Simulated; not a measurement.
Species: Cs+. Configuration: [Kr] 4d10 5s2 5p5.75 5d0.25 (fractional occupations, a model configuration).

All-electron calculation, scalar-relativistic Kohn-Sham, PBE, spin-unpolarised, spherical densities, point nucleus. Program: a radial shooting solver on a logarithmic mesh with Libxc functionals.

Energy parts (Ry):
part                       energy
total                 -15573.3129
kinetic                16408.8046
electron-nucleus      -37662.7654
Hartree                 6064.3358
exchange-correlation    -383.6878

Orbitals (lengths in bohr, moments of r in powers of bohr):
orbital  occ.  eigenvalue (Ry)      <r^4>
1s          2        -2631.723  2.245e-06
2s          2        -413.1960  0.0003777
2p          6        -370.6908  0.0002743
3s          2        -86.26242    0.01583
3p          6        -72.58577    0.01659
3d         10        -52.51754    0.01417
4s          2        -16.64558     0.4338
4p          6        -12.27347     0.5835
4d         10         -5.91023      1.107
5s          2         -2.40067      17.13
5p       5.75         -1.41873      36.62
5d       0.25         -0.35341      499.7

The highest occupied level is 5d at -4.808 eV. Summed over all electrons, <r^2> = 53.34 bohr^2, which gives a Langevin (diamagnetic) susceptibility term of -42.2 x 10^-6 cm^3/mol.

The calculation behind this needed 0.14 s on one thread (processor not recorded).
